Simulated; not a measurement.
Values are calculated unless marked as measured or tabulated.
The fermium ion Fm31+, 69 electrons, occupied as [Xe] 4f14 5d1 (the NIST ground configuration).

Level of theory: scalar-relativistic Kohn-Sham, SCAN, spin-polarised, spherical densities, finite nucleus; open shells are filled with parallel spins first (spin-orbit coupling, left out, can overturn this in heavy ions); meta-GGA in the generalised Kohn-Sham scheme; Fermi nuclear charge, rms radius 5.89 fm (estimated from 0.836 A^(1/3) + 0.57 fm) (a radial shooting solver on a logarithmic mesh with Libxc functionals).

Energy parts (Ry):
part                        energy
total                  -68571.3541
kinetic                 83969.9636
electron-nucleus      -171826.9704
Hartree                 20313.8648
exchange-correlation    -1028.2120

Orbitals (lengths in bohr, moments of r in powers of bohr):
orbital	occ.	eigenvalue (Ry)	<r>
1s up	1	-10556.60	0.01200
1s down	1	-10556.60	0.01200
2s up	1	-2097.687	0.05029
2s down	1	-2097.666	0.05029
2p up	3	-1699.153	0.04810
2p down	3	-1699.131	0.04810
3s up	1	-593.9469	0.1299
3s down	1	-593.9374	0.1299
3p up	3	-484.9661	0.1361
3p down	3	-484.9538	0.1361
3d up	5	-402.3171	0.1245
3d down	5	-402.2959	0.1245
4s up	1	-206.0576	0.2777
4s down	1	-206.0232	0.2777
4p up	3	-170.1879	0.3018
4p down	3	-170.1551	0.3017
4d up	5	-138.3395	0.3105
4d down	5	-138.2976	0.3104
4f up	7	-106.5030	0.2974
4f down	7	-106.4593	0.2973
5s up	1	-92.82064	0.5384
5s down	1	-92.63845	0.5382
5p up	3	-80.04176	0.5899
5p down	3	-79.84658	0.5894
5d up	1	-67.48829	0.6344

The highest occupied level is 5d up at -918.22 eV. The spin density at the nucleus is -14.93 e/bohr^3 (1s -2.63, 2s -4.92, 3s 1.02, 4s 20.36, 5s -28.76). The density falls to 0.001 e/bohr^3 at r = 1.39 bohr. For comparison, the ionisation energy in NIST's Atomic Spectra Database is 944 eV (theoretical). In exact Kohn-Sham theory the highest level is minus the ionisation energy, but local and semilocal functionals leave it too shallow, through self-interaction and a potential that decays too fast; potentials with the right tail come closer.

Empty levels of this run are not shown, since the potential may be unsettled where no density lies.

The calculation behind this needed 0.3 s (wall time) on one thread (processor not recorded).
